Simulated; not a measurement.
Reaction (silylene formation by 1,1-elimination): `C[SiH](O)BO` → `CBO` + `O[SiH]`

Computed with an electronic-structure code on PBE0-D4/def2-TZVP structures; ΔE is electronic, products minus reactants. CCSD(T)/CBS is the MP2 limit (def2-TZVPP, def2-QZVPP) plus CCSD(T) − MP2 in def2-TZVPP, frozen cores. This one scheme is used for every species. DFT in def2-TZVPP. HSE06 is defined as in plane-wave codes. One conformer a species, not always the lowest.

`C[SiH](O)BO`:

```xyz
12

C     1.173    0.542   -1.202
Si    0.416    0.327    0.486
O     0.006    1.853    1.005
B    -1.194   -0.912    0.508
O    -1.239   -1.932   -0.382
H     2.056    1.183   -1.155
H     0.458    0.992   -1.894
H     1.472   -0.429   -1.606
H     1.444   -0.261    1.409
H    -0.465    1.917    1.836
H    -2.107   -0.793    1.293
H    -2.020   -2.487   -0.298
```

`CBO`:

Z-matrix (Å, degrees):
```
C
B 1 1.559
H 1 1.096 2 110.2
H 1 1.092 2 113.4 3 122.1
H 1 1.096 2 110.2 3 -115.8
O 2 1.357 1 119.4 3 -122.1
H 2 1.207 1 121.8 3 57.8
H 6 0.960 2 113.1 1 180.0
```

`O[SiH]`:

Cartesian coordinates in Å:
```
O 0.212 -0.716 0.217
Si -0.394 0.820 0.067
H 0.001 -1.142 1.051
H 0.181 1.038 -1.335
```

| level | ΔE (kcal/mol) | difference from CCSD(T)/CBS |
| --- | --- | --- |
| r2SCAN-D4 | 38.3 | 3.3 |
| B97M-V | 33.6 | -1.4 |
| HSE06-D4 | 37.6 | 2.6 |
| PBE | 33.0 | -2.0 |
| PBE0 | 35.8 | 0.8 |
| HSE06 | 35.8 | 0.8 |
| CAM-B3LYP | 32.6 | -2.4 |
| LC-ωPBE | 38.6 | 3.6 |
| CCSD(T)/def2-SVP | 29.0 | -6.0 |
| SCS-MP2/def2-TZVPP | 34.2 | -0.8 |
| CCSD(T)/CBS | 35.0 | 0 |

What do rigid-rotor, harmonic-oscillator terms from PBE0-D4/def2-TZVP frequencies (298.15 K, 1 bar) make of the CCSD(T)/CBS value? (An estimate is asked.)

The calculation gave: ΔZPE = -1.5 kcal/mol, ΔH = +33.7 kcal/mol, ΔS = 148 J/(mol·K), ΔG = +23.1 kcal/mol. Modes under 50 cm⁻¹ make the entropy rough.

Largest T1 diagnostic among the species: 0.016.

At CCSD(T), def2-SVP lies −6.0 kcal/mol from the extrapolated value and def2-TZVPP −1.4 kcal/mol. In def2-TZVPP, CCSD(T) changes the Hartree–Fock value by +2.3 kcal/mol (the triples alone add +0.5 kcal/mol) and MP2 changes it by +5.0 kcal/mol.

CCSD(T)/CBS has its own doubt, a few kJ/mol and more with outer-core shells, so smaller differences from it don't rank the levels.

Wall-clock times of runs on species here (4 to 12 atoms): PBE0-D4/def2-TZVPP single point (3 runs), 0.3 to 3 s each on 2 to 4 threads; LC-wPBE/def2-TZVPP single point (2 runs), 0.4 to 2.6 s each on 4 threads; CCSD(T)/def2-SVP single point (3 runs), 0.2 to 5.5 s each on 2 to 4 threads; CCSD(T)/def2-QZVPP single point, 8.5 s on 4 threads; MP2/def2-QZVPP single point (2 runs), 9 to 24 s each on 2 to 4 threads; PBE0-D4/def2-TZVP vibrational analysis (3 runs), 6 s to 2.6 min each on 2 to 4 threads. The processor was Arm Neoverse V2 (where recorded). Some hosts were shared, so the times are rough. The program was a development build.
